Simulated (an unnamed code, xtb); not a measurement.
## CH4AlFTe: which of two isomers lies lower

We compare X, `[CH3][Al]([F])[TeH]`, a singlet, with Y, `C[Te][AlH][F]`, a singlet. Both are isolated molecules in the gas phase, relaxed with B3LYP-D3(BJ)/def2-SVP; the shapes shown needn't be the lowest conformers.

X (Å):

```
atom    x (Å)    y (Å)    z (Å)
   C  -0.5432   0.7846  -0.3894
  Al  -1.9358  -0.5520  -0.1706
   F  -2.9720  -0.8858  -1.4402
  Te  -2.3911  -1.9183   1.9152
   H   0.1254   0.5064  -1.2218
   H   0.0688   0.9098   0.5173
   H  -0.9888   1.7615  -0.6431
   H  -1.1228  -1.1513   2.6914
```

Y (Å):

```yaml
atoms:
  - { symbol: C, position_ang: [1.5414, 1.0529, -1.7216] }
  - { symbol: Al, position_ang: [0.1276, -0.5699, 0.9606] }
  - { symbol: F, position_ang: [-0.1129, -1.6065, -0.3322] }
  - { symbol: Te, position_ang: [1.3317, 1.5668, 0.4085] }
  - { symbol: H, position_ang: [-0.3999, -0.9954, 2.3804] }
  - { symbol: H, position_ang: [2.6118, 1.0291, -1.9559] }
  - { symbol: H, position_ang: [1.0843, 0.0727, -1.8978] }
  - { symbol: H, position_ang: [1.0321, 1.8287, -2.3047] }
```

Runs give these differences E(Y) − E(X): GFN2-xTB −12.4 kJ/mol; HF/STO-3G +52.7 kJ/mol (at GFN2-xTB geometries); r2SCAN-D4/def2-SVP +61.7 kJ/mol (at GFN2-xTB geometries).

Q: Which of the two would you expect CCSD(T)/def2-SVP + ΔMP2/def2-TZVPP electronic energies to favour?

A: Structure X; the calculation gives E(Y) − E(X) = +48.2 kJ/mol.

The same difference at several levels:

```json
{"level": "GFN2-xTB", "geometry": "GFN2-xTB", "E(Y) − E(X) (kJ/mol)": "−12.4", "departure from the last row (kJ/mol)": "−60.5", "job, with rough time for the two": "optimisation"}
{"level": "HF/STO-3G", "geometry": "GFN2-xTB", "E(Y) − E(X) (kJ/mol)": "+52.7", "departure from the last row (kJ/mol)": "+4.5", "job, with rough time for the two": "single point, 4.8 s"}
{"level": "r2SCAN-D4/def2-SVP", "geometry": "GFN2-xTB", "E(Y) − E(X) (kJ/mol)": "+61.7", "departure from the last row (kJ/mol)": "+13.5", "job, with rough time for the two": "single point, 14 s"}
{"level": "B3LYP-D3(BJ)/def2-SVP", "geometry": "B3LYP-D3(BJ)/def2-SVP", "E(Y) − E(X) (kJ/mol)": "+50.1", "departure from the last row (kJ/mol)": "+1.9", "job, with rough time for the two": "optimisation, 8.5 min"}
{"level": "HF/def2-SVP", "geometry": "B3LYP-D3(BJ)/def2-SVP", "E(Y) − E(X) (kJ/mol)": "+55.3", "departure from the last row (kJ/mol)": "+7.1", "job, with rough time for the two": "part of the CCSD(T) run"}
{"level": "MP2/def2-SVP", "geometry": "B3LYP-D3(BJ)/def2-SVP", "E(Y) − E(X) (kJ/mol)": "+53.9", "departure from the last row (kJ/mol)": "+5.8", "job, with rough time for the two": "part of the CCSD(T) run"}
{"level": "CCSD(T)/def2-SVP", "geometry": "B3LYP-D3(BJ)/def2-SVP", "E(Y) − E(X) (kJ/mol)": "+53.3", "departure from the last row (kJ/mol)": "+5.1", "job, with rough time for the two": "single point"}
{"level": "CCSD(T)/def2-SVP + ΔMP2/def2-TZVPP", "geometry": "B3LYP-D3(BJ)/def2-SVP", "E(Y) − E(X) (kJ/mol)": "+48.2", "departure from the last row (kJ/mol)": "", "job, with rough time for the two": "single point, 1.7 min"}
```

As drawn, Y has 1 C–Te, 1 Al–H in place of 1 C–Al, 1 Te–H.

GFN2-xTB puts the two in the other order. The largest departure from CCSD(T)/def2-SVP + ΔMP2/def2-TZVPP is that of GFN2-xTB, 60.5 kJ/mol. The last row adds to CCSD(T) the change of the MP2 difference between the two basis sets, here −5.1 kJ/mol.

With harmonic frequencies from B3LYP-D3(BJ)/def2-SVP (ideal gas, rigid rotor, one conformer each, 298.15 K, 1 atm): on the last row, ΔE + ΔZPE = +52.2, ΔH = +51.3, ΔG = +53.5 kJ/mol.

The correlated steps freeze 11 core orbitals; the filled d shell of Te is correlated, in a basis made for valence electrons. Atoms past krypton carry core potentials in the def2 sets, other sets are all-electron and non-relativistic, and no spin–orbit term is included. Programs: unnamed code, xtb 6.7.1; the last row on 1 thread of AMD EPYC (Zen 3) on a shared host.
